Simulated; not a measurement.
Reactions of `N[SiH2]O[SiH3]`.

Calculated with an electronic-structure code (gas phase, PBE0-D4/def2-TZVP geometries, no zero-point term in ΔE). CBS: MP2 limit from def2 TZ/QZ plus the TZ coupled-cluster correction, frozen cores. This one scheme is used for every species, atoms too. Open shells (•) are unrestricted, without spin–orbit coupling. Spin–orbit coupling would lower the free atoms: a little for O, Si. One conformer a species, not always the lowest.

Question: Order these by ΔE at CCSD(T)/CBS, lowest first. (Estimate.)
A. `N[SiH2]O[SiH3]` → `O[SiH2]N[SiH3]`
B. `N[SiH2]O[SiH3]` → 7 H• + N• + O• + 2 Si•
C. `N[SiH2]O[SiH3]` + H–F → `N[SiH2]F` + `O[SiH3]`
D. `N[SiH2]O[SiH3]` + H–F → `F[SiH2]O[SiH3]` + NH₃
E. `N[SiH2]O[SiH3]` → NH₃ + `[SiH]O[SiH3]`
F. `N[SiH2]O[SiH3]` + CH₃NH₂ → `CN[SiH2]N` + `O[SiH3]`
G. `N[SiH2]O[SiH3]` + `FBF` → `N[SiH2]B(F)F` + `O[SiH3]`
H. `N[SiH2]O[SiH3]` + `N[Si](O)(Cl)Cl` → `N[SiH2]O[Si](N)(Cl)Cl` + `O[SiH3]`

Answer: D (-0.91 eV), C (-0.28 eV), H (-0.05 eV), A (+0.51 eV), F (+0.67 eV), G (+1.65 eV), E (+2.69 eV), B (+39.04 eV).

Largest T1 diagnostic: 0.014, for `[SiH]O[SiH3]`.

Wall-clock times of runs on species here: PBE0-D4/def2-TZVP vibrational analysis (11 runs), 1.2 s to 2.1 min each. They ran on 2 to 4 threads of various AMD EPYC processors (where recorded). Some shared hosts; development build.
